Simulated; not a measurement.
Species: V3+. Configuration: [Ne] 3s2 3p5 3d2 4s1 (not the ground configuration).

Method: non-relativistic Kohn-Sham, BLYP, spin-unpolarised, spherical densities, point nucleus; computed with a radial shooting solver on a logarithmic mesh with Libxc functionals.

Energy parts (eV):
part                      energy
total                 -25580.961
kinetic                25561.327
electron-nucleus      -59785.355
Hartree                 9832.725
exchange-correlation   -1189.658

Orbitals (lengths in bohr, moments of r in powers of bohr; r(90%) holds 90 % of the orbital's charge):
| orbital | occ. | eigenvalue (eV) | r(90%) | <r^4> | <r^2> | <1/r> |
|---|---|---|---|---|---|---|
| 1s | 2 | -5375.354 | 0.119 | 0.00009300 | 0.006030 | 22.53 |
| 2s | 2 | -641.6715 | 0.482 | 0.02284 | 0.1142 | 4.737 |
| 2p | 6 | -548.8918 | 0.451 | 0.01770 | 0.09301 | 4.681 |
| 3s | 2 | -110.9092 | 1.38 | 1.563 | 0.9938 | 1.513 |
| 3p | 5 | -85.1670 | 1.48 | 2.058 | 1.107 | 1.406 |
| 3d | 2 | -44.5577 | 1.80 | 4.505 | 1.477 | 1.155 |
| 4s | 1 | -30.5507 | 3.51 | 64.56 | 6.646 | 0.5499 |
| 4p | 0 | -24.4106 | 3.96 | 103.9 | 8.385 | 0.4879 |
| 4d | 0 | -15.7412 | 5.13 | 291.4 | 13.92 | 0.3815 |

The highest occupied level is 4s at -30.551 eV. The electron density at the nucleus is 8197 e/bohr^3. The density falls to 0.001 e/bohr^3 at r = 3.58 bohr. Virial ratio -V/T = 2.00077.

Cost: the calculation behind this took 0.06 s of wall time on one thread (processor not recorded).
